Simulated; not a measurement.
All-electron atom: At34+ in [Kr] 4d10 4f5 (the NIST ground configuration). Calculated with a radial shooting solver on a logarithmic mesh with Libxc functionals: non-relativistic Kohn-Sham, LB94 model potential, spin-polarised, spherical densities, point nucleus; open shells are filled with parallel spins first (spin-orbit coupling, left out, can overturn this in heavy ions); relativity is left out, which matters for an element this heavy.

Radial electron density D(r) = 4 pi r^2 rho(r):

| r (bohr) | D(r) (e/bohr) | spin D(r) |
|---|---|---|
| 0.001983 | 15.59 | -0.0000224 |
| 0.002541 | 23.29 | -0.0000333 |
| 0.00323 | 33.49 | -0.0000474 |
| 0.004107 | 46.66 | -0.0000652 |
| 0.005263 | 63.06 | -0.0000860 |
| 0.00669 | 80.24 | -0.000105 |
| 0.008505 | 96.03 | -0.000117 |
| 0.01081 | 106.9 | -0.000114 |
| 0.01385 | 109.9 | -0.0000889 |
| 0.01761 | 105.8 | -0.0000425 |
| 0.02239 | 101.5 | 0.0000501 |
| 0.02869 | 107.4 | 0.000462 |
| 0.03648 | 127.3 | 0.00267 |
| 0.04637 | 149.8 | 0.0134 |
| 0.05895 | 155.0 | 0.0590 |
| 0.07554 | 139.6 | 0.239 |
| 0.09603 | 131.0 | 0.800 |
| 0.1221 | 142.1 | 2.29 |
| 0.1564 | 137.7 | 5.57 |
| 0.1989 | 98.86 | 10.5 |
| 0.2528 | 74.30 | 15.1 |
| 0.3214 | 82.02 | 15.9 |
| 0.4118 | 69.87 | 11.3 |
| 0.5236 | 32.04 | 5.11 |
| 0.6656 | 7.027 | 1.30 |
| 0.8529 | 0.5883 | 0.147 |
| 1.084 | 0.01858 | 0.00670 |

D(r) has 4 maxima, at r = 0.0133, 0.0549, 0.135, 0.340 bohr, and minima at 0.0229, 0.0930, 0.257 bohr, inside which lie 1.93, 11.55, 30.21 electrons.

The run behind this took 0.28 s of wall time on one thread (processor not recorded).
